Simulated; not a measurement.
Two structures, one formula

The two ends of one reaction step of C2H7BS, singlet (PBE0-D4/def2-TZVP).

A:

| atom | x (Å) | y (Å) | z (Å) |
| --- | --- | --- | --- |
| B1 | -0.3944 | 0.1392 | 1.1479 |
| C2 | 0.5011 | -0.1054 | -0.1077 |
| C3 | -0.2557 | -0.6594 | -1.3148 |
| S4 | -0.2794 | 1.5371 | 2.2404 |
| H5 | 0.7029 | 2.2115 | 1.6145 |
| H6 | -1.2319 | -0.6518 | 1.4770 |
| H7 | 1.2483 | -0.8488 | 0.2119 |
| H8 | 1.0746 | 0.7843 | -0.3878 |
| H9 | -0.7919 | -1.5756 | -1.0568 |
| H10 | -0.9940 | 0.0574 | -1.6827 |
| H11 | 0.4204 | -0.8883 | -2.1418 |

B:

B1  (-0.990, 0.084, 2.505)
C2  (1.026, 0.007, -0.504)
C3  (-0.219, -0.153, -1.358)
S4  (-1.959, 1.325, 2.231)
H5  (0.969, 0.904, 0.118)
H6  (-0.281, -0.829, 2.711)
H7  (1.167, -0.849, 0.162)
H8  (1.925, 0.090, -1.119)
H9  (-1.119, -0.223, -0.743)
H10  (-0.351, 0.698, -2.030)
H11  (-0.167, -1.054, -1.974)
(Å)

Computed with an electronic-structure code (basis: def2-TZVPP); correlated methods freeze the cores. B3LYP uses VWN-RPA correlation.

Problem. Which structure is lower at CCSD(T), and by how much? (Judge from chemistry; the value comes from the calculation.)

Solution. By the calculation: A, by 43.6 kJ/mol (electronic energy, against the other). By their contacts, A is C₂H₇BS ([CH3][CH2][BH][SH]) and B is a complex of BHS ([BH][S]) + C₂H₆ (CC).

All methods give the same order:

```csv
method,E(B) − E(A) (kJ/mol)
SPW92,88.8
PBE-D4,59.3
BLYP-D4,39.8
r2SCAN-D4,57.9
B97M-V,51.6
PBE0-D4,67.1
B3LYP-D4,48.3
r2SCAN0-D4,64.5
BHLYP-D4,56.8
CAM-B3LYP-D4,56.2
wB97X-V,62.8
wB97M-V,54.7
B2PLYP,41.7
PBE-QIDH,62.9
RPA on PBE,36.9
HF,42.2
MP2,42.8
CCSD,47.5
CCSD(T),43.6
```

T1 diagnostic: at most 0.014.

Labels in which every atom is bracketed show which atoms are joined, not bond orders.

For scale, one of the runs: CCSD(T)/def2-TZVPP, 233 basis functions, launched by `dft run in.yaml --threads 4 --pin off --events-out ev --progress --plain --max-ram 9574MiB`. The run took 78 s on 4 CPU threads of an Arm Neoverse V1 (shared host), with 4.1 GiB of host memory at its peak.
